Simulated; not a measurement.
Polarisability of the scandium ion Sc+, [Ar] 3d1 4s1, at imaginary frequency. Calculated with a radial shooting solver on a logarithmic mesh with Libxc functionals: scalar-relativistic Kohn-Sham, LB94 model potential, spin-unpolarised, spherical densities, finite nucleus; Fermi nuclear charge, rms radius 3.5459 fm. Response by self-consistent Sternheimer equations with the Hartree and adiabatic LDA kernel, the relativistic mass of each level held fixed and spin-orbit coupling left out.

w (hartree),alpha1(iw) (bohr^3)
0.00266,41.14
0.0143,40.86
0.0360,39.35
0.0697,35.18
0.118,27.95
0.186,19.62
0.280,12.74
0.413,8.131
0.605,5.274
0.892,3.452
1.35,2.166
2.12,1.203
3.59,0.5440
6.94,0.1844
17.5,0.03956

Static values: alpha1 = 41.15 bohr^3 (6.099 angstrom^3; uncoupled 57.79). C6 = 239.6, triple-dipole C9 = 6922 atomic units. One-pole (London) frequency 4 C6 / (3 alpha1^2) = 0.189 hartree, against 0.505 for minus the highest occupied eigenvalue.

Timing: the run behind this took 0.37 s of wall time on one thread (processor not recorded).
